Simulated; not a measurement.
Abridged output of a molecular run:

```
Functional definition: HF
1154 factors; integrals over basis functions are off by at most 1.0e-3 eV
mean field evaluation 1: about -26662.2881 eV, gradient 3.9e1 eV
mean field evaluation 2: about -26662.4530 eV, gradient 3.9e1 eV
mean field evaluation 4: about -26666.1284 eV, gradient 5.0e0 eV
mean field evaluation 8: about -26666.2141 eV, gradient 3.4e-1 eV
mean field -26666.21456379 eV, -979.9653102099 hartree, gradient 1.4e-6 eV, S^2 0.000000; 0 other end points of the search recorded, 0 dependent functions left out
14 core orbitals not correlated: weight in the atoms' cores, before any rotation towards them, 1.000 or more for the frozen orbitals, at most 0.000 for the correlated occupied ones
reference -26666.21456379 eV, -979.9653102099 hartree; 17, 17 occupied and 86, 86 virtual orbitals, 1154 factors
second order -22.63480689 eV of doubles, -0.00000000 eV of singles
cycle   1  -22.93897298 eV  change   -3.0e-1 eV  update   1.1e-1
cycle   2  -23.52742544 eV  change   -5.9e-1 eV  update   3.4e-2
cycle   3  -23.67090523 eV  change   -1.4e-1 eV  update   1.6e-2
cycle   4  -23.67102058 eV  change   -1.2e-4 eV  update   4.1e-3
cycle   5  -23.67358941 eV  change   -2.6e-3 eV  update   1.8e-3
cycle   6  -23.67456622 eV  change   -9.8e-4 eV  update   4.9e-4
cycle   7  -23.67458862 eV  change   -2.2e-5 eV  update   1.7e-4
cycle   8  -23.67465783 eV  change   -6.9e-5 eV  update   4.3e-5
cycle   9  -23.67467666 eV  change   -1.9e-5 eV  update   1.4e-5
perturbative correction -0.71900063 eV, -0.0264227858 hartree
Total energy: -26690.60824108 eV, -980.8617613155 hartree
```

Its atoms:

```xyz
9

C    -0.480    1.178   -0.030
Si    0.380   -0.395   -0.413
F    -0.117   -1.003   -1.787
Cl    2.394   -0.183   -0.492
C     0.020   -1.672    0.870
N    -0.227   -2.430    1.700
H    -1.560    1.017    0.006
H    -0.152    1.562    0.939
H    -0.259    1.926   -0.794
```

Task: Which basis set was used?
A. def2-SVPD
B. cc-pV(D+d)Z
C. def2-QZVPP
D. def2-TZVPP

Result: B. It gives 117 functions.

Task: Write the keys of the input that set method, charge and spin (a neutral closed shell needs none for the last two).

Result: 
```yaml
correlation: {method: ccsd_t}
```

Wall-clock times of runs on this molecule (9 atoms): CCSD(T)/def2-TZVPP single point, 7 s on one NVIDIA H100 GPU, with 2 threads; CCSD(T)/def2-SVP single point, 9 s on 2 threads; CCSD(T)/cc-pV(D+d)Z single point, 13 s on 2 threads. The processor was AMD EPYC 7R13. The hosts and some GPUs were shared, and the program was a development build.
